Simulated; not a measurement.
Mo4+, configuration [Kr] 4d1.5 5s0.5 (fractional occupations, a model configuration).

Calculated with a radial shooting solver on a logarithmic mesh with Libxc functionals: Dirac Kohn-Sham, XLYP, spin-unpolarised, spherical densities, finite nucleus; open shells fill j = l - 1/2 first; Fermi nuclear charge, rms radius 4.4091 fm.

Energy parts (eV):
| part | energy |
|---|---|
| total | -110116.255 |
| kinetic | 114193.369 |
| electron-nucleus | -264097.436 |
| Hartree | 43136.919 |
| exchange-correlation | -3349.108 |

Orbitals (lengths in bohr, moments of r in powers of bohr; <r^-3> diverges for s and p1/2):
\begin{tabular}{lrrr}
orbital & occ. & eigenvalue (eV) & <r^-3> \\ \hline
1s1/2 & 2 & -19869.90 & - \\
2s1/2 & 2 & -2850.555 & - \\
2p1/2 & 2 & -2626.770 & - \\
2p3/2 & 4 & -2520.136 & 2398 \\
3s1/2 & 2 & -527.5457 & - \\
3p1/2 & 2 & -442.4295 & - \\
3p3/2 & 4 & -424.8528 & 400.5 \\
3d3/2 & 4 & -274.3803 & 58.48 \\
3d5/2 & 6 & -271.0485 & 55.75 \\
4s1/2 & 2 & -113.3944 & - \\
4p1/2 & 2 & -88.4766 & - \\
4p3/2 & 4 & -85.7554 & 62.27 \\
4d3/2 & 1.5 & -48.1705 & 5.999 \\
4d5/2 & 0 & -47.8356 & 5.714 \\
5s1/2 & 0.5 & -37.8798 & - \\
5p1/2 & 0 & -31.1977 & - \\
5p3/2 & 0 & -30.6718 & 12.13 \\
5d3/2 & 0 & -20.9146 & 1.342 \\
5d5/2 & 0 & -20.8391 & 1.288 \\
4f5/2 & 0 & -19.4128 & 0.1570 \\
4f7/2 & 0 & -19.4081 & 0.1564 \\
6s1/2 & 0 & -18.7896 & - \\
\end{tabular}

The highest occupied level is 5s1/2 at -37.880 eV. The configuration is held as typed, so some empty levels lie below it. The density falls to 0.001 e/bohr^3 at r = 3.40 bohr. The electron density at the nucleus is 9.093e+04 e/bohr^3.

Time and hardware: the run behind this took 0.12 s of wall time on one thread (processor not recorded).
